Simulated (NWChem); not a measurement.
|  | SMILES | formula | geometry optimised at |
|---|---|---|---|
| A | [SiH](C=C)(F)Cl | C2H4ClFSi | PBE0/def2-SVP |
| B | C1C[SiH2]O1 | C2H6OSi | PBE0/def2-SVP |
| C | C[Si@H](Cl)C=O | C2H5ClOSi | PBE0/def2-SVP |
| D | O=CC[SiH2]Cl | C2H5ClOSi | PBE0/def2-SVP |

### Question
Rank by solvation free energy in water, lowest first, as NWChem gives it at PBE0/def2-SVP with SMD on gas-phase geometries. Flexible species stand in one conformer each, which need not be the lowest.

### Answer
D (-3.0 kcal/mol), B (-1.9 kcal/mol), C (-0.4 kcal/mol), A (0.5 kcal/mol)
